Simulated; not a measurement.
Rn2+, 84 electrons, occupied as [Hg] 6p4 (the NIST ground configuration). Calculated with a radial shooting solver on a logarithmic mesh with Libxc functionals: scalar-relativistic Kohn-Sham, Slater X-alpha with alpha = 0.667, spin-polarised, spherical densities, point nucleus; open shells are filled with parallel spins first (spin-orbit coupling, left out, can overturn this in heavy ions).

Normalised radial functions P(r) = r R(r), r in bohr:

r	6s up
0.003046	0.0892
0.004095	0.0993
0.005505	0.1047
0.007461	0.1012
0.01003	0.0836
0.01359	0.0456
0.01828	-0.0123
0.02457	-0.0832
0.0333	-0.1451
0.04478	-0.1544
0.06068	-0.0722
0.08159	0.0857
0.1097	0.2164
0.1487	0.1604
0.1999	-0.1034
0.2709	-0.3153
0.3642	-0.1410
0.4896	0.2978
0.6636	0.4575
0.8922	0.0283
1.209	-0.6197
1.626	-0.8885
2.186	-0.6904
2.962	-0.3202
3.983	-0.0880
5.397	-0.0117
7.257	-0.0007

6s up: eigenvalue -40.058 eV, 5 radial nodes at r = 0.0173, 0.0702, 0.181, 0.402, 0.904 bohr, <r> = 1.81 bohr, 90 % of the charge inside 2.59 bohr.

Run time: the calculation behind this took 0.42 s (wall time) on one thread (processor not recorded).
